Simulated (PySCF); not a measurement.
NICS in rings of unrelated molecules.

NICS is the negative of the GIAO shielding at a point without a nucleus: at the ring centre (0) and 1 Å above and below it (1); zz is the component along the ring normal. Level: GIAO PBE0/pcSseg-1 (PySCF, non-relativistic, gas phase) on the GFN2-xTB geometries, one conformer each. Atom numbers follow the mapped SMILES.

Question: Order these rings by mean NICS(1)zz, lowest (most negative) first (ppm).
A. ring C3–C5–S6–Si7–C8 in `[CH3:1][CH2:2][C@@:3]1([F:4])[CH2:5][S:6][SiH2:7][C@H:8]1[CH3:9]`
B. ring C3–C4–N5–C6–P8–C9 in `[CH3:1][S:2][c:3]1[cH:4][n:5][c:6]([CH3:7])[p:8][cH:9]1`
C. ring N3–N4–N5–C6–C7 in `[CH2:1]=[CH:2][n:3]1[n:4][n:5][cH:6][c:7]1[SiH3:8]`
D. ring C6–C7–C8–C9–S10 in `[CH3:1]/[CH:2]=[CH:3]/[O:4][SiH2:5][c:6]1[cH:7][cH:8][cH:9][s:10]1`
E. ring C3–C4–C5–O6–S7–C10 in `[CH2:1]=[N:2][C:3]1=[CH:4][CH2:5][O:6][S:7](=[O:8])(=[O:9])[CH2:10]1`
F. ring C3–C4–C5–C6–C7–C8 in `[CH3:1][S:2][c:3]1[cH:4][cH:5][cH:6][cH:7][c:8]1[O:9][SiH3:10]`
G. ring C3–C4–P5–C6–C7–N9 in `[CH3:1][S:2][c:3]1[cH:4][p:5][cH:6][c:7]([CH3:8])[n:9]1`

Answer: C (-31.5), D (-28.2), F (-25.7), B (-22.7), G (-21.2), A (-2.0), E (0.4).

| SMILES | ring | NICS(0) | NICS(1) | NICS(1)zz | HOMA | rms pucker (Å) | ring atoms with four or more neighbours |
| --- | --- | --- | --- | --- | --- | --- | --- |
| C=Cn1nncc1[SiH3] | 5-membered ring with 3 N; formal bonds all aromatic | -11.2 | -12.7 | -31.5 | 0.93 | 0.00 | 0 |
| C/C=C/O[SiH2]c1cccs1 | 5-membered ring with S; formal bonds all aromatic | -12.5 | -11.7 | -28.2 | 0.80 | 0.00 | 0 |
| CSc1ccccc1O[SiH3] | 6-membered carbocycle; formal bonds all aromatic | -9.2 | -10.8 | -25.7 | 0.99 | 0.00 | 0 |
| CSc1cnc(C)pc1 | 6-membered ring with N and P; formal bonds all aromatic | -5.7 | -9.7 | -22.7 | 0.88 | 0.01 | 0 |
| CSc1cpcc(C)n1 | 6-membered ring with N and P; formal bonds all aromatic | -4.9 | -9.1 | -21.2 | 0.95 | 0.00 | 0 |
| CC[C@@]1(F)CS[SiH2][C@H]1C | 5-membered ring with S and Si; formal bonds all single | -7.7 | -4.4 | -2.0 | – | 0.21 | 4 |
| C=NC1=CCOS(=O)(=O)C1 | 6-membered ring with O and S; formal bonds 1 double, 5 single | -2.0 | -2.1 | 0.4 | – | 0.26 | 3 |

NICS(0) gives another order. The isotropic NICS(1) gives the same order. Over the 5 rings with a HOMA value its correlation coefficient with NICS(1)zz is 0.21. HOMA uses Krygowski's 1993 parameters; it is left out where a ring has a four-coordinate atom, a triple bond, no multiple bond or a kind of bond without parameters. NICS(1) and NICS(1)zz are means over the two faces.

Timing: 7 timed runs behind this (PBE0/pcSseg-1 NMR shielding; inputs of 15 to 22 atoms) needed 19 s to 2.8 min of wall time each (median 43 s), on one thread of various Arm Neoverse and Intel Xeon processors (where recorded). Some hosts were shared with other jobs.
